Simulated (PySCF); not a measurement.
CLi₆, SMILES [Li]<-[C](->[Li])([Li])([Li])([Li])[Li].

Geometry: B3LYP-D3(BJ)/def2-TZVP.

Two levels are set side by side: PBE/def2-TZVPD (PySCF) and ωB97X/def2-TZVPD (PySCF). Same geometry, gas phase. Differences are taken from unrounded values.

| quantity | ωB97X |
|---|---|
| orbital gap (eV) | 3.89 |
| highest occupied level (eV) | -4.03 |
| lowest empty level (eV) | -0.14 |
| mean polarisability (bohr³) | 653.2 |

Q: What does PBE give, and how far is it from ωB97X? (The exact figures need the calculation; the answer reports its results.)

A: 
```
quantity                       PBE  PBE minus ωB97X
---------------------------  -----  ---------------
orbital gap (eV)              1.13            -2.76
highest occupied level (eV)  -2.82             1.21
lowest empty level (eV)      -1.69            -1.55
mean polarisability (bohr³)  537.4           -115.7
```

Without exact exchange PBE keeps part of each electron's self-repulsion, which lifts occupied levels and narrows the gap. Differences between two approximate levels are no errors against the true value.

Rough cost on one machine, each run with all the roots and properties that it gave: ωB97X against PBE within a factor of 2.
